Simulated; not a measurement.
Reactions of C2H7BrGe, SMILES `[GeH3][CH2]CBr`.

Calculated with an electronic-structure code (gas phase, PBE0-D4/def2-TZVP geometries, no zero-point term in ΔE). CCSD(T)/CBS is the MP2 limit (def2-TZVPP, def2-QZVPP) plus CCSD(T) − MP2 in def2-TZVPP, frozen cores. This one scheme is used for every species. For Br, Ge outer-core shells are correlated without core-valence functions, which leaves a few kJ/mol of doubt a bond. Scalar relativity is left out up to krypton. One conformer a species, not always the lowest.

Question: Order these by ΔE at CCSD(T)/CBS, lowest first. (Estimate.)
A. `[GeH3][CH2]CBr` + BH₃ → `BCCBr` + GeH₄
B. `[GeH3][CH2]CBr` + H₂ → `CBr` + `[CH3][GeH3]`
C. `[GeH3][CH2]CBr` + NH₃ → `NC[CH2][GeH3]` + HBr
D. `[GeH3][CH2]CBr` + SiH₄ → `[SiH3]C[CH2][GeH3]` + HBr
E. `[GeH3][CH2]CBr` + `OBCS[SiH3]` → `[SiH3]S[CH2][GeH3]` + `OBCCBr`
F. `[GeH3][CH2]CBr` + HCl → `[Cl][GeH3]` + `CCBr`
G. `[GeH3][CH2]CBr` + `N[SiH3]` → `[SiH3]N[CH2][GeH3]` + `CBr`

Answer: F (-19.9 kcal/mol), B (-13.5 kcal/mol), D (-8.5 kcal/mol), A (-5.2 kcal/mol), E (+0.2 kcal/mol), C (+7.1 kcal/mol), G (+13.1 kcal/mol).

Largest T1 diagnostic: 0.012, for `OBCS[SiH3]`.

Wall-clock times of runs on species here: MP2/def2-QZVPP single point (12 runs), 4.9 to 60 s each. They ran on 2 to 4 threads of various AMD EPYC, Arm Neoverse and Intel Xeon processors (where recorded), plus one NVIDIA H100 GPU for 2 of the runs. Some shared hosts and GPUs; development build.
